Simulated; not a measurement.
`C=CC#[C][GaH2]` + H₂ → `C#[C][GaH2]` + ethylene at 500 K and 1 bar (hydrogenolysis of a C–C bond).

Computed with an electronic-structure code on PBE0-D4/def2-TZVP structures; ΔE is electronic, products minus reactants. CCSD(T)/CBS adds triple-zeta CCSD(T) − MP2 to the extrapolated MP2 energy (def2 sets, frozen cores). This one scheme is used for every species. For Ga outer-core shells are correlated without core-valence functions, which leaves a few kJ/mol of doubt a bond. Scalar relativity is left out up to krypton.

```csv
species,CCSD(T)/CBS energy (Eh),H − E (kJ/mol),S (J/(mol·K))
`C=CC#[C][GaH2]`,-2079.06629,218.4,421.5
H₂,-1.17544,41.0,145.5
`C#[C][GaH2]`,-2001.76834,114.6,326.2
`C=C`,-78.48111,155.1,245.3
```

H − E and S are ideal-gas, rigid-rotor, harmonic terms from PBE0-D4/def2-TZVP. For small species the MP2-based limit differs from directly extrapolated CCSD(T) by up to some mEh (0.8 for H₂); such offsets cancel only in part. 1 Eh = 2625.50 kJ/mol, R = 8.31446 J/(mol·K).

**Question.** By hand: ΔE, ΔH, ΔS and ΔG.

**Answer.** ΔE = (-2001.76834) + (-78.48111) − (-2079.06629) − (-1.17544) = -0.00772 Eh = -20.3 kJ/mol. Δ(H − E) = 114.6 + 155.1 − 218.4 − 41.0 = 10.3, so ΔH = -10.0 kJ/mol. ΔS = 326.2 + 245.3 − 421.5 − 145.5 = 4.5 J/(mol·K). ΔG = -10.0 − 500 × (4.5)/1000 = -12.2 kJ/mol.

**Question.** By hand: the equilibrium constant, and the temperature at which ΔG would vanish if ΔH and ΔS stayed fixed.

**Answer.** log₁₀ K = −ΔG/(RT ln 10) = 1.3. ΔH and −TΔS have one sign here, so there is no such temperature. One of them is within its doubt of zero, so this could turn.

The number of gas molecules stays the same, so ΔS is small and ΔH decides. A doubt of 5 kJ/mol in ΔE shifts log₁₀ K by 0.5 here. Modes under 60 cm⁻¹, often nearly free rotors, make the harmonic entropy too high. These are equilibria of isolated gas molecules and say nothing of rates. Largest T1 diagnostic: 0.014 (customary marks: 0.02 for closed shells, 0.045 for open ones).

Wall-clock times of runs on species here (2 to 10 atoms): PBE0-D4/def2-TZVP relaxation (4 runs), 0.15 to 69 s each; PBE0-D4/def2-TZVP vibrational analysis (4 runs), 0.15 s to 1.7 min each. They ran on 2 to 4 threads of various AMD EPYC, Arm Neoverse and Intel Xeon processors (where recorded). Some hosts were shared, so the times are rough. The program was a development build.
